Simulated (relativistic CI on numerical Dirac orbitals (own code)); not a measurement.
# Sensitivity of the levels of Fm XI to α and to the nuclear radius

Calculated at this level of theory: Dirac-Coulomb-Breit CI, separate exchange-only KLI orbitals for each configuration, derivatives by finite differences, unscaled Slater integrals, QED left out (own radial code, finite nucleus).

CI space (outside the closed core [Xe] 4f14 5d10 6p6): 5f4 6s2, 5f6, 5f5 6s, 5f3 6s2 7s, 5f2 6s2 7s2. Levels of other configurations are missing.

With x = (α/α₀)² − 1 an excitation energy changes as ω = ω₀ + qx; K = 2q/ω₀ is the relative enhancement. Terms are leading LS components, so labels can repeat. The field-shift factor is F = δν/δ⟨r²⟩ for the transition from the lowest level.

Lowest level 5f4 6s2 5I_4.

| Level | ω₀ (cm⁻¹) | q (cm⁻¹) | F (GHz/fm²) |
| --- | --- | --- | --- |
| 5f4 6s2 5I_5 | 12978.1 | 14520 | 5.47 |
| 5f4 6s2 3F_2 | 18757.0 | -4376 | 1.09 |
| 5f4 6s2 5I_6 | 22409.8 | 20060 | 8.11 |
| 5f4 6s2 5F_1 | 26967.4 | 11840 | 6.44 |
| 5f4 6s2 3G_4 | 27032.5 | 7798 | 5.42 |
| 5f4 6s2 5I_7 | 28361.5 | 18680 | 8.49 |
| 5f4 6s2 5F_3 | 31598.9 | 12440 | 7.17 |
| 5f4 6s2 3K_8 | 32542.3 | 16010 | 8.3 |
| 5f4 6s2 5G_2 | 32980.0 | 11200 | 6.98 |
| 5f4 6s2 5G_3 | 34632.7 | 11390 | 7.23 |
| 5f4 6s2 5S_2 | 35462.1 | 15200 | 8.36 |
| 5f4 6s2 3K_6 | 39654.5 | 23030 | 11.1 |
| 5f4 6s2 3G_5 | 40746.9 | 16730 | 9.45 |
| 5f4 6s2 3L_7 | 42767.4 | 26400 | 12.3 |
| 5f4 6s2 5F_4 | 44096.7 | 23590 | 11.6 |
| 5f4 6s2 3M_8 | 46303.9 | 28170 | 13.2 |
| 5f4 6s2 5D_0 | 47581.6 | -1124 | 5.31 |
| 5f4 6s2 5G_4 | 50303.7 | 25770 | 13 |
| 5f4 6s2 5F_2 | 51341.7 | 26470 | 13.4 |
| 5f4 6s2 3G_3 | 51980.4 | 27000 | 13.6 |
| 5f4 6s2 5F_5 | 53573.6 | 29310 | 14.3 |
| 5f4 6s2 3P_1 | 54956.0 | 26710 | 13.9 |
| 5f4 6s2 3F_2 | 55120.1 | 24130 | 13.2 |

At this charge energies of transitions that change n are usually good to better than 1 %, and those within a shell (Δn = 0) to a few per cent. Terms inside the open d or f shell come out 10 to 20 % too wide with unscaled integrals. Levels and lines within the n = 5 or 6 shells can be off by up to 10 % or somewhat more, and those that change n by about 2 %, since core polarisation is missing.

Which transition from the lowest level has the largest |K|?

5f4 6s2 5I_5 at 12978.1 cm⁻¹, K = 2.24.
